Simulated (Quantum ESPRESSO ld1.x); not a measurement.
Input file for ld1.x (Quantum ESPRESSO 7.5):

```
 &input
    zed=100.0,
    iswitch=1,
    rel=2,
    dft='SLA-VWN',
    config='[Rn] 5f11 7s0 6d0',
    rel_dist='average',
    verbosity='high',
    lsmall=.true.,
    prefix='ld1',
    max_out_wfc=37,
    file_charge='ld1.rho',
 /
```

Command: `OMP_NUM_THREADS=1 ld1.x < ld1.in > ld1.out`

Output (excerpt):

```
     Program LD1 v.7.5 starts

     --------------------------- All-electron run ----------------------------

     dirac relativistic calculation

     atomic number is100.00
     dft =SLA-VWN   lsd =0 sic =0 latt =0  beta=0.20 tr2=1.0E-14
     Exchange-correlation= SLA-VWN
                           (   1   2   0   0   0   0   0)
     mesh =2153 r(mesh) = 100.56757 a.u. xmin = -8.00 dx = 0.00800
     1 Ry =  13.60569312 eV, c = 137.03599908

     n l j   nl                  e(Ry)          e(Ha)          e(eV)
     Spin orbit split results
     1 0 0.5 1S 1( 2.00)  -10473.186844070   -5236.593422035-142494.9662202
     2 0 0.5 2S 1( 2.00)   -2022.554982519   -1011.277491259 -27518.2624165
     2 1 0.5 2P 1( 2.00)   -1954.687439819    -977.343719909 -26594.8774575
     2 1 1.5 2P 1( 4.00)   -1524.705161893    -762.352580947 -20744.6705358
     3 0 0.5 3S 1( 2.00)    -525.230721888    -262.615360944  -7146.1280208
     3 1 0.5 3P 1( 2.00)    -494.545347957    -247.272673978  -6728.6322397
     3 1 1.5 3P 1( 4.00)    -393.307682109    -196.653841055  -5351.2236257
     4 0 0.5 4S 1( 2.00)    -141.573054497     -70.786527249  -1926.1995340
     4 1 0.5 4P 1( 2.00)    -127.461787124     -63.730893562  -1734.2059605
     4 1 1.5 4P 1( 4.00)     -99.958474488     -49.979237244  -1360.0043289
     3 2 1.5 3D 1( 4.00)    -346.662884489    -173.331442245  -4716.5888235
     3 2 2.5 3D 1( 6.00)    -327.237550234    -163.618775117  -4452.2936868
     5 0 0.5 5S 1( 2.00)     -34.258099308     -17.129049654   -466.1051862
     5 1 0.5 5P 1( 2.00)     -28.445281549     -14.222640774   -387.0177716
     5 1 1.5 5P 1( 4.00)     -21.269856781     -10.634928390   -289.3911441
     4 2 1.5 4D 1( 4.00)     -78.133064189     -39.066532095  -1063.0544941
     4 2 2.5 4D 1( 6.00)     -73.260199718     -36.630099859   -996.7557955
     6 0 0.5 6S 1( 2.00)      -6.572134616      -3.286067308    -89.4184467
     5 2 1.5 5D 1( 4.00)     -12.881407686      -6.440703843   -175.2604800
     5 2 2.5 5D 1( 6.00)     -11.820997609      -5.910498805   -160.8328659
     4 3 2.5 4F 1( 6.00)     -44.470033488     -22.235016744   -605.0456288
     4 3 3.5 4F 1( 8.00)     -43.116189256     -21.558094628   -586.6256396
     6 1 0.5 6P 1( 2.00)      -4.818407445      -2.409203723    -65.5577730
     6 1 1.5 6P 1( 4.00)      -3.656615687      -1.828307844    -49.7507909
     5 3 2.5 5F 1( 4.71)      -2.642980882      -1.321490441    -35.9595868
     5 3 3.5 5F 1( 6.29)      -2.489250317      -1.244625159    -33.8679759
     7 0 0.5 7S 1( 0.00)      -1.813206511      -0.906603256    -24.6699314
     6 2 1.5 6D 1( 0.00)      -1.798831963      -0.899415982    -24.4743557
     6 2 2.5 6D 1( 0.00)      -1.713213464      -0.856606732    -23.3094566
     Averaged results
     1 0     1S 1( 2.00)  -10473.186844070   -5236.593422035-142494.9662202
     2 0     2S 1( 2.00)   -2022.554982519   -1011.277491259 -27518.2624165
     2 1     2P 1( 6.00)   -1668.032587869    -834.016293934 -22694.7395097
     3 0     3S 1( 2.00)    -525.230721888    -262.615360944  -7146.1280208
     3 1     3P 1( 6.00)    -427.053570725    -213.526785362  -5810.3598304
     4 0     4S 1( 2.00)    -141.573054497     -70.786527249  -1926.1995340
     4 1     4P 1( 6.00)    -109.126245367     -54.563122684  -1484.7382061
     3 2     3D 1(10.00)    -335.007683936    -167.503841968  -4558.0117415
     5 0     5S 1( 2.00)     -34.258099308     -17.129049654   -466.1051862
     5 1     5P 1( 6.00)     -23.661665037     -11.830832518   -321.9333533
     4 2     4D 1(10.00)     -75.209345506     -37.604672753  -1023.2752749
     6 0     6S 1( 2.00)      -6.572134616      -3.286067308    -89.4184467
     5 2     5D 1(10.00)     -12.245161640      -6.122580820   -166.6039115
     4 3     4F 1(14.00)     -43.696408212     -21.848204106   -594.5199207
     6 1     6P 1( 6.00)      -4.043879606      -2.021939803    -55.0197850
     5 3     5F 1(11.00)      -2.555134845      -1.277567422    -34.7643806
     7 0     7S 1( 0.00)      -1.813206511      -0.906603256    -24.6699314
     6 2     6D 1( 0.00)      -1.747460864      -0.873730432    -23.7754163

     final scf error:  5.3E-15 reached in  37 iterations

     Etot =  -69808.902225 Ry,  -34904.451112 Ha, -949798.500924 eV

     Ekin =   90510.554285 Ry,   45255.277143 Ha, 1231458.825996 eV
     Encl = -184735.640299 Ry,  -92367.820150 Ha,-2513456.430789 eV
     Eh   =   25503.117117 Ry,   12751.558559 Ha,  346987.585174 eV
     Exc  =   -1086.933328 Ry,    -543.466664 Ha,  -14788.481305 eV

     normalization and overlap integrals

     s(1S/1S) =  1.000000  <r> =   0.0120  <r2> =    0.0002  r(max) =   0.0069
     LC norm =  0.84406007 + SC norm =  0.15593993 =  1.00000000
     s(2S/2S) =  1.000000  <r> =   0.0494  <r2> =    0.0030  r(max) =   0.0422
     LC norm =  0.96261884 + SC norm =  0.03738116 =  1.00000000
     s(2P/2P) =  1.000000  <r> =   0.0395  <r2> =    0.0020  r(max) =   0.0302
     LC norm =  0.96248741 + SC norm =  0.03751259 =  1.00000000
     s(2P/2P) =  1.000000  <r> =   0.0509  <r2> =    0.0032  r(max) =   0.0396
     LC norm =  0.96952054 + SC norm =  0.03047946 =  1.00000000
     s(3S/3S) =  1.000000  <r> =   0.1293  <r2> =    0.0193  r(max) =   0.1204
     LC norm =  0.98703113 + SC norm =  0.01296887 =  1.00000000
     s(3P/3P) =  1.000000  <r> =   0.1208  <r2> =    0.0172  r(max) =   0.1111
     LC norm =  0.98707371 + SC norm =  0.01292629 =  1.00000000
     s(3P/3P) =  1.000000  <r> =   0.1412  <r2> =    0.0232  r(max) =   0.1304
     LC norm =  0.98915990 + SC norm =  0.01084010 =  1.00000000
     s(4S/4S) =  1.000000  <r> =   0.2789  <r2> =    0.0880  r(max) =   0.2679
     LC norm =  0.99513671 + SC norm =  0.00486329 =  1.00000000
     s(4P/4P) =  1.000000  <r> =   0.2760  <r2> =    0.0869  r(max) =   0.2636
     LC norm =  0.99524311 + SC norm =  0.00475689 =  1.00000000
     s(4P/4P) =  1.000000  <r> =   0.3150  <r2> =    0.1128  r(max) =   0.2996
     LC norm =  0.99605219 + SC norm =  0.00394781 =  1.00000000
     s(3D/3D) =  1.000000  <r> =   0.1211  <r2> =    0.0172  r(max) =   0.1001
     LC norm =  0.98925627 + SC norm =  0.01074373 =  1.00000000
     s(3D/3D) =  1.000000  <r> =   0.1270  <r2> =    0.0188  r(max) =   0.1051
     LC norm =  0.98974465 + SC norm =  0.01025535 =  1.00000000
     s(5S/5S) =  1.000000  <r> =   0.5662  <r2> =    0.3588  r(max) =   0.5416
     LC norm =  0.99830123 + SC norm =  0.00169877 =  1.00000000
     s(5P/5P) =  1.000000  <r> =   0.5834  <r2> =    0.3826  r(max) =   0.5548
     LC norm =  0.99840847 + SC norm =  0.00159153 =  1.00000000
     s(5P/5P) =  1.000000  <r> =   0.6653  <r2> =    0.4972  r(max) =   0.6305
     LC norm =  0.99871567 + SC norm =  0.00128433 =  1.00000000
     s(4D/4D) =  1.000000  <r> =   0.3086  <r2> =    0.1097  r(max) =   0.2856
     LC norm =  0.99626548 + SC norm =  0.00373452 =  1.00000000
     s(4D/4D) =  1.000000  <r> =   0.3197  <r2> =    0.1175  r(max) =   0.2973
     LC norm =  0.99644966 + SC norm =  0.00355034 =  1.00000000
     s(6S/6S) =  1.000000  <r> =   1.2393  <r2> =    1.7155  r(max) =   1.1398
     LC norm =  0.99958250 + SC norm =  0.00041750 =  1.00000000
     s(5D/5D) =  1.000000  <r> =   0.7267  <r2> =    0.6000  r(max) =   0.6669
     LC norm =  0.99893466 + SC norm =  0.00106534 =  1.00000000
     s(5D/5D) =  1.000000  <r> =   0.7546  <r2> =    0.6470  r(max) =   0.6885
     LC norm =  0.99900217 + SC norm =  0.00099783 =  1.00000000
     s(4F/4F) =  1.000000  <r> =   0.3023  <r2> =    0.1062  r(max) =   0.2473
     LC norm =  0.99679054 + SC norm =  0.00320946 =  1.00000000
     s(4F/4F) =  1.000000  <r> =   0.3076  <r2> =    0.1098  r(max) =   0.2513
     LC norm =  0.99686626 + SC norm =  0.00313374 =  1.00000000
     s(6P/6P) =  1.000000  <r> =   1.3710  <r2> =    2.1110  r(max) =   1.2249
     LC norm =  0.99966210 + SC norm =  0.00033790 =  1.00000000
     s(6P/6P) =  1.000000  <r> =   1.6207  <r2> =    2.9480  r(max) =   1.4374
     LC norm =  0.99976033 + SC norm =  0.00023967 =  1.00000000
     s(5F/5F) =  1.000000  <r> =   1.0485  <r2> =    1.3285  r(max) =   0.8145
     LC norm =  0.99945129 + SC norm =  0.00054871 =  1.00000000
     s(5F/5F) =  1.000000  <r> =   1.0806  <r2> =    1.4153  r(max) =   0.8276
     LC norm =  0.99947869 + SC norm =  0.00052131 =  1.00000000
     s(7S/7S) =  1.000000  <r> =   2.8920  <r2> =    9.2811  r(max) =   2.6613
     LC norm =  0.99991850 + SC norm =  0.00008150 =  1.00000000
     s(6D/6D) =  1.000000  <r> =   2.2351  <r2> =    5.6787  r(max) =   1.8867
     LC norm =  0.99988196 + SC norm =  0.00011804 =  1.00000000
     s(6D/6D) =  1.000000  <r> =   2.3331  <r2> =    6.1786  r(max) =   1.9795
     LC norm =  0.99989227 + SC norm =  0.00010773 =  1.00000000

     LC charge = 96.07085936 + SC charge =  0.92914065 = 97.00000000

     ------------------------ End of All-electron run ------------------------
```

Run on one thread of a shared host, so times are rough (Intel(R) Xeon(R) Processor @ 2.60GHz): 0.94 s of CPU time, 1 s wall, 37 iterations on 2153 mesh points.
